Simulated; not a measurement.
Species: Xe3.5+. Configuration: [Kr] 4d10 5s2 5p(up 1.5, down 1) (fractional occupations, a model configuration).

Method: scalar-relativistic Kohn-Sham, BLYP, spin-polarised, spherical densities, point nucleus; computed with a radial shooting solver on a logarithmic mesh with Libxc functionals.

Energy parts (eV):
total: -202584.709
kinetic: 213060.114
electron-nucleus: -488303.756
Hartree: 77720.075
exchange-correlation: -5061.143

Orbitals (lengths in bohr, moments of r in powers of bohr):
orbital,occ.,eigenvalue (eV),<r^2>
1s up,1,-34419.43,0.0009636
1s down,1,-34419.41,0.0009636
2s up,1,-5390.999,0.01549
2s down,1,-5390.986,0.01549
2p up,3,-4841.763,0.01228
2p down,3,-4841.742,0.01228
3s up,1,-1134.540,0.1073
3s down,1,-1134.518,0.1073
3p up,3,-957.1921,0.1075
3p down,3,-957.1670,0.1074
3d up,5,-694.1349,0.09327
3d down,5,-694.1108,0.09327
4s up,1,-237.3215,0.5790
4s down,1,-237.2689,0.5789
4p up,3,-181.0991,0.6642
4p down,3,-181.0443,0.6640
4d up,5,-99.0936,0.8856
4d down,5,-99.0133,0.8838
5s up,1,-56.0362,3.340
5s down,1,-55.6020,3.338
5p up,1.5,-42.4228,4.382
5p down,1,-41.9713,4.398

The highest occupied level is 5p down at -41.971 eV. Spin moment in Bohr magnetons: 0.5. The density falls to 0.001 e/bohr^3 at r = 3.54 bohr.

Cost: the calculation behind this needed 0.3 s on one thread (processor not recorded).
